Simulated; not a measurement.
The lowest singlet and triplet of C5H5 (SMILES C1=C[CH+]C=C1); geometries from B3LYP-D3(BJ)/def2-TZVP, each state relaxed from the structure named, with no frequency check.
Singlet (charge 1, multiplicity 1):
```xyz
10

C     -0.573    -1.056     0.195
C     -1.240     0.071    -0.098
C     -0.241     1.103    -0.259
C      1.095     0.591    -0.057
C      0.960    -0.715     0.221
H     -0.973    -2.042     0.385
H     -2.303     0.212    -0.200
H     -0.467     2.137    -0.502
H      2.001     1.171    -0.125
H      1.734    -1.439     0.433
```
Triplet (charge 1, multiplicity 3):
```xyz
10

C     -0.4895    -1.0852     0.2064
C     -1.1992     0.1056    -0.1032
C     -0.2516     1.1505    -0.2702
C      1.0437     0.6054    -0.0638
C      0.8967    -0.7763     0.2308
H     -0.9271    -2.0552     0.3909
H     -2.2711     0.2000    -0.1955
H     -0.4765     2.1788    -0.5117
H      1.9766     1.1466    -0.1208
H      1.6981    -1.4702     0.4370
```

A positive gap puts the triplet lower; no zero-point energy. R- takes a restricted singlet. The triplet is unrestricted in single-reference levels. Active spaces average the two states.

Frozen-core correlation.

Programs: an electronic-structure code with Gaussian orbitals.

R-PBE/def2-TZVPP gives 0.450 eV for the gap E(singlet) − E(triplet), adiabatic.

Where do these levels fall relative to PBE: R-r2SCAN/def2-TZVPP, R-PBE0/def2-TZVPP, R-wB97M-V/def2-TZVPP, R-B2PLYP/def2-TZVPP, R-MP2/cc-pVTZ, R-CCSD(T)/cc-pVTZ, SC-NEVPT2 on SA-CASSCF(4,5)/cc-pVTZ, FIC-MRCISD+Q on SA-CASSCF(4,5)/cc-pVTZ.

R-r2SCAN/def2-TZVPP 0.265; R-PBE0/def2-TZVPP 0.119; R-wB97M-V/def2-TZVPP -0.130; R-B2PLYP/def2-TZVPP -0.028; R-MP2/cc-pVTZ 0.000; R-CCSD(T)/cc-pVTZ -0.157; SC-NEVPT2 on SA-CASSCF(4,5)/cc-pVTZ -0.139; FIC-MRCISD+Q on SA-CASSCF(4,5)/cc-pVTZ -0.182 eV. 3 of 8 lie above PBE; the widest gap is to R-r2SCAN/def2-TZVPP.

Doubts at one or more of the structures used: a restricted determinant that unrestricted orbitals would lower (R-PBE/def2-TZVPP, R-r2SCAN/def2-TZVPP, R-PBE0/def2-TZVPP, R-wB97M-V/def2-TZVPP, R-B2PLYP/def2-TZVPP, R-MP2/cc-pVTZ, R-CCSD(T)/cc-pVTZ).

Measured: triplet 3A2' below singlet 1E2' by 1534 ± 6 cm-1 = 4.4 kcal/mol (with zero-point energy) [Wörner and Merkt, Diradicals, antiaromaticity (2007)].
